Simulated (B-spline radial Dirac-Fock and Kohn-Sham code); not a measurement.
# X-ray lines that fill the M3 vacancy in Lv

System: the free livermorium atom in the configuration 1s2 2s2 2p6 3s2 3p6 3d10 4s2 4p6 4d10 4f14 5s2 5p6 5d10 5f14 6s2 6p6 6d10 7s2 7p4 (predicted ground configuration).

The computed values come from a radial atomic solver: one-electron (LDA, Dirac) transition rates at Dirac-Fock energies.

```
 line  multipole  energy (eV)  width (meV)  share (%)
M3-M4         E1        836.5        0.262     0.0461
M3-M5         E1       1355.4         11.2       1.97
M3-N1         E1       4658.5         97.1       17.1
M3-N2         E2       4925.0        0.392     0.0692
M3-N3         E2       5858.3        0.381     0.0671
M3-N4         E1       6272.1         39.0       6.88
M3-N5         E1       6416.9          269       47.4
M3-N6         E2       6959.5         1.15      0.203
M3-N7         E2       7001.6         6.90       1.22
M3-O1         E1       7214.3         26.9       4.75
M3-O2         E2       7337.4       0.0886     0.0156
M3-O3         E2       7608.3        0.128     0.0226
M3-O4         E1       7789.6         11.0       1.94
M3-O5         E1       7827.6         79.8       14.1
M3-P1         E1       7980.7         6.96       1.23
M3-O6         E2       8048.2        0.154     0.0272
M3-O7         E2       8056.6        0.969      0.171
M3-P4         E1       8152.9         1.81      0.319
M3-P5         E1       8158.4         12.6       2.23
M3-Q1         E1       8161.0         1.21      0.214
```

The listed lines hold 100.0 % of the radiative rate. The radiative width is 0.567 eV in the length form and 0.567 eV in the velocity form; the two differ because the transition energies are not eigenvalue differences of the potential that gave the orbitals.
